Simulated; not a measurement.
Values are calculated unless marked as measured or tabulated.
All-electron atom: Br III in [Ar] 3d9 4s2 4p3 5s1 (not the ground configuration). Level of theory: Dirac Kohn-Sham, B86b exchange with PBE correlation, spin-unpolarised, spherical densities, finite nucleus; open shells fill j = l - 1/2 first; Fermi nuclear charge, rms radius 4.1629 fm (a radial shooting solver on a logarithmic mesh with Libxc functionals).

Normalised radial functions P(r) = r R(r) (large component), r in bohr:

```
   r/bohr * 3d3/2, o 3d5/2, + 4d3/2 (the largest magnitude, 1.29, reaches the edge; | marks zero, & curves that meet)
 0.006855                             &
  0.01056                             &
  0.01627                             &
  0.02485                             &
  0.03828                             +&
   0.0585                             + &
  0.09011                             |+  &
   0.1377                             | +      o*
   0.2121                             |   +             &
   0.3267                             |     +                   &
   0.4992                             |    +                     &
    0.769                            +|                  &
    1.175                     +       |       &
     1.81               +             | &
    2.766                 +           &
     4.26                       +     &
    6.562                            +&
    10.03                             &
```

3d3/2: eigenvalue -111.04 eV, 0 radial nodes, <r> = 0.568 bohr, 90 % of the charge inside 0.927 bohr. 3d5/2: eigenvalue -109.89 eV, 0 radial nodes, <r> = 0.572 bohr, 90 % of the charge inside 0.933 bohr. 4d3/2 (empty): eigenvalue -15.369 eV, 1 radial node at r = 0.743 bohr, <r> = 2.52 bohr, 90 % of the charge inside 3.88 bohr.

The calculation behind this took 0.11 s on one thread (processor not recorded).
